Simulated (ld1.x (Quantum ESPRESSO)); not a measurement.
**mendelevium (Md), TM: configuration errors across variants**

ld1.x (Quantum ESPRESSO) 7.5 input, shortened:

```
&input
   title='Md', zed=101., rel=1, dft='PZ', iswitch=3,
   config='[Rn] 5f12 6d1 7s1 7p0'
 /
 &inputp
   pseudotype=2, tm=.true., lloc=0,
   nlcc=.false.
 /
3
6P  2  1   6.00   0.00  1.90  1.90  0.0
6D  3  2   1.00   0.00  2.95  2.95  0.0
6S  1  0   2.00   0.00  1.15  1.15  0.0
 &test
   configts(1)='6s2 6p6 6d1 7s1 7p0'
 /
```

Occupied shells without a wave of their own: 7s. They enter only through the test configuration that unscreens the potential.

All-electron excitation energies from the reference (eV): (1) 6s2 6p6 6d1 7s2 7p0 -7.983; (2) 6s2 6p6 6d1 7s0 7p0 14.120; (3) 6s2 6p6 6d0 7s0 7p0 33.398; (4) 6s2 6p6 6d1 7s0 7p2 0.735; (5) 6s2 6p6 6d2 7s0 7p0 3.228; (6) 6s2 6p5 6d1 7s2 7p0 25.891; (7) 6s2 6p6 6d0 7s2 7p0 -3.037.

For the base: The 7s level has no wave, so the channel is fitted at the deeper level alone: the likely source of the large errors.

On the changes marked as counting shells twice: ld1.x takes every shell without a wave as core, so the model core holds the marked electrons as well and exchange and correlation see them twice. This cancels in the reference configuration, but the file is broken for other ones, and its errors say nothing about a proper core correction.

6 further variants failed, have other tests or another functional or relativity, and are left out.

Errors AE − PS in meV (a dash: test not solved or not reliable):

```csv
change,(1),(2),(3),(4),(5),(6),(7),bound ghosts
base,+100,-132,-203,-41,-108,-65,+123,none
"all radii scaled by about 1.18 (s 1.36, p 2.24, d 3.48 bohr)",+110,-149,-208,-7.3,-118,-75,+141,none
core correction a·sin(br)/r model core inside 0.80 bohr (7s counted twice),+11,-285,-747,-205,-122,-148,+107,none
wave 6p (bound): rc 1.90 bohr becomes 6p (bound): rc 2.74 bohr,+100,-131,-196,+62,-108,-118,+124,none
```

(1) Give the same row for: wave 6s (bound): rc 1.15 bohr becomes 6s (bound): rc 1.34 bohr.

Answers

(1) +96, -126, -195, -37, -104, -71, +119; bound ghosts: none.

Run times: 5 timed runs behind this needed 3 to 3.1 s of wall time each (median 3 s), on one thread (processor not recorded).
